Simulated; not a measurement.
All values below come from PBE-D3(BJ)/def2-SVPD // PBE-D3(BJ)/def2-SVP. Isolated molecules, 0 K electronic values unless said otherwise. One relaxed conformer stands for a flexible species; it need not be the lowest.  In the def2 sets, heavy atoms carry core potentials.

Reference species: Zn2Cp2 (neutral, multiplicity 1).

```
Quantity                                   Value
--------------------------------------  --------
HOMO–LUMO gap                            4.90 eV
vertical electron affinity (Delta-SCF)  -0.95 eV
HOMO                                    -5.66 eV
LUMO                                    -0.76 eV
```

The negative electron affinity means that the Zn2Cp2 anion is unbound at this level, so that value, and any change counted from it, depends on the basis set.

After one change: the HOMO–LUMO gap drops by 1.98 eV; the vertical electron affinity (Delta-SCF) rises by 1.11 eV; the HOMO increases by 1.54 eV; the LUMO drops to -1.20 eV.

**Question.** What was changed between the two runs? The new species is one of these.
A) diberyllocene Be2Cp2
B) Fe(P5)2
C) Cd2Cp2
D) dilithium stannole Li2[C4H4Sn]

**Answer.** D, dilithium stannole Li2[C4H4Sn]
